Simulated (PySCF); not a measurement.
IAO charges from PBE0/pcSseg-1 densities (PySCF) at GFN2-xTB geometries, gas phase, one conformer each. Species are given as SMILES. The IAO scheme counts the electrons in orthogonalised intrinsic atomic orbitals, a minimal basis polarised so that it spans the occupied orbitals exactly.

**Question.** Rank these species by the lowest charge on any of their atoms, highest value first.
A. `CC(C)P(C)C(C)C`
B. `CCn1nc(C)cc1C`
C. `CC(C)C1=CN(C)C=N1`
D. `C(N)[C@H]([C@@H](CC=C)C)C`

**Answer.** C (-0.415 e), B (-0.433 e), D (-0.577 e), A (-0.609 e).

**Question.** For each of these, name the hydrogen and the heavy atom of highest charge and the atom of lowest charge, and give the mean charge of the hydrogens: `[CH3:1][CH2:2][n:3]1[n:4][c:5]([CH3:6])[cH:7][c:8]1[CH3:9]`; `[CH3:1][CH:2]([CH3:3])[P:4]([CH3:5])[CH:6]([CH3:7])[CH3:8]`; `[CH2:1]=[CH:2][CH2:3][C@@H:4]([CH3:5])[C@H:6]([CH3:7])[CH2:8][NH2:9]`; `[CH2:1]=[C:2]1[CH2:3][CH2:4][C@H:5]([CH3:6])[CH2:7]1`; `[CH3:1][CH:2]([CH3:3])[c:4]1[cH:5][n:6]([CH3:7])[cH:8][n:9]1`; `[PH2:1][P:2]1[CH2:3][CH2:4][CH2:5][CH2:6][CH2:7]1`.

**Answer.** 
```
                 SMILES                      H of highest charge  its q (e)          heavy atom of highest charge  its q (e)                      atom of lowest charge  its q (e)  mean q of all H (e)
          CCn1nc(C)cc1C             H on C2 (methylene hydrogen)     +0.167      C5 (substituted aromatic carbon)     +0.092            C6 or C9 (benzylic-type carbon)     -0.433               +0.152
         CC(C)P(C)C(C)C                H on C5 (methyl hydrogen)     +0.155             P4 (phosphine phosphorus)     +0.450        C5 (sp3 carbon bound to phosphorus)     -0.609               +0.138
C=CC[C@@H](C)[C@H](C)CN                   H on N9 (N–H hydrogen)     +0.243                    C4 (sp3 CH carbon)     -0.093                N9 (primary amine nitrogen)     -0.577               +0.145
       C=C1CC[C@H](C)C1  H on C3 or H on C7 (methylene hydrogen)     +0.146  C2 (fully substituted alkene carbon)     +0.026                         C6 (methyl carbon)     -0.417               +0.138
        CC(C)c1cn(C)cn1                H on C7 (methyl hydrogen)     +0.161      C4 (substituted aromatic carbon)     +0.062                   C1 or C3 (methyl carbon)     -0.415               +0.146
              PP1CCCCC1  H on C3 or H on C7 (methylene hydrogen)     +0.146      P2 (three-coordinate phosphorus)     +0.306  C3 or C7 (sp3 carbon bound to phosphorus)     -0.441               +0.114
```

'Or' marks atoms within 0.002 e of each other.

Run times: 6 timed runs behind this (PBE0/pcSseg-1 NMR shielding; inputs of 19 to 26 atoms) took 24 s to 2.5 min of wall time each (median 92 s), on one thread of various Arm Neoverse and Intel Xeon processors (where recorded). Some hosts were shared, so the times are rough.
